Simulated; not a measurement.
The gradient vanishes at this geometry of CH4Cl2Si (point group Cs).

```xyz
8

C     -1.0394    -0.0294    -0.0134
Cl     1.6376    -1.1881    -1.3705
Cl     1.5331     1.9024    -0.0475
Si     0.8154    -0.0272     0.1280
H     -1.4791     0.5873     0.7839
H     -1.4235    -1.0555     0.0807
H     -1.3541     0.3758    -0.9849
H      1.3102    -0.5651     1.4237
```
Charge 0, spin multiplicity 1.

A frequency calculation with PBE/def2-TZVP, restricted as run follows. What does it show?

Minimum. Harmonic wavenumbers (cm⁻¹): 155, 169, 182, 238, 479, 546, 657, 722, 734, 822, 867, 1235, 1397, 1400, 2197, 2978, 3062, 3070.
